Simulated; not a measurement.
Reactions of `C[SiH](F)S[SiH3]`.

Gas-phase electronic energies from the program, PBE0-D4/def2-TZVP geometries. CCSD(T)/CBS adds triple-zeta CCSD(T) − MP2 to the extrapolated MP2 energy (def2 sets, frozen cores). This one scheme is used for every species, atoms too. For atomizations the MP2-based limit and the directly extrapolated one differ by several kJ/mol either way, and by 10 to 25 for some Ge, Se and Sn compounds, so smaller differences from it don't rank the levels. DFT in def2-TZVPP. No spin–orbit coupling; open shells (•) take unrestricted orbitals. Spin–orbit coupling would lower the free atoms: a little for C, F, S, Si. Elements past krypton have def2 core potentials. Bonds to Sb are less sure, by a few kJ/mol each and by 10 to 20 or more in all where they break to atoms, as the def2 sets lack core-valence functions. Each species was taken in one conformer, which may not be the lowest.

| reaction | MP2/CBS(def2) (kJ/mol) | revPBE-D4 (kJ/mol) | CCSD/CBS(def2) (kJ/mol) | CCSD(T)/CBS(def2) (kJ/mol) |
| --- | --- | --- | --- | --- |
| `C[SiH](F)S[SiH3]` → C• + F• + 7 H• + S• + 2 Si• | 4227 | 4103 | 4138 | 4187 |
| `C[SiH](F)S[SiH3]` → `[CH2]` (triplet) + `F[SiH2]S[SiH3]` | 503 | 482 | 477 | 489 |
| `C[SiH](F)S[SiH3]` → `C[SiH](F)[S]`• + `[SiH3]`• | 406 | 360 | 374 | 384 |
| `C[SiH](F)S[SiH3]` → `CS[SiH3]` + `F[SiH]` | 363 | 330 | 337 | 341 |
| `C[SiH](F)S[SiH3]` + `C=N` → `C=N[SiH](C)F` + `[SiH3]S` | 21 | 24 | 16 | 19 |
| `C[SiH](F)S[SiH3]` + H₂ → `F[SiH2]S[SiH3]` + CH₄ | -10 | -8 | -19 | -15 |
| `C[SiH](F)S[SiH3]` + `O[SiH](F)[SiH3]` → `F[SiH]([SiH3])O[SiH3]` + `C[SiH](F)S` | -38 | -27 | -46 | -42 |
| `C[SiH](F)S[SiH3]` + H₂O → `C[SiH](O)S[SiH3]` + H–F | 36 | 35 | 40 | 39 |
| `C[SiH](F)S[SiH3]` → `C[SiH](F)S` + `[SiH2]` | 322 | 296 | 291 | 297 |
| `C[SiH](F)S[SiH3]` + `[NH2][SbH2]` → `[SiH3][NH][SbH2]` + `C[SiH](F)S` | 4 | 14 | 1 | 3 |

Largest T1 diagnostic: 0.015, for `F[SiH]`.

Wall times of runs on species here (2 to 13 atoms): revPBE-D4/def2-TZVPP single point (21 runs), 0.1 to 4.8 s each on 2 to 4 threads; PBE-D4/def2-TZVPP single point (21 runs), 0.1 to 4.9 s each on 2 to 4 threads; CCSD(T)/def2-TZVPP single point (21 runs), 0.1 s to 4.6 min each on 2 to 4 threads, plus one NVIDIA H100 GPU for one of the runs; PBE0-D4/def2-TZVP vibrational analysis (21 runs), 0.15 s to 8.5 min each on 2 to 4 threads. They ran on various AMD EPYC, Arm Neoverse and Intel Xeon processors (where recorded). Some hosts and some GPUs were shared, so the times are rough. The program was a development build.
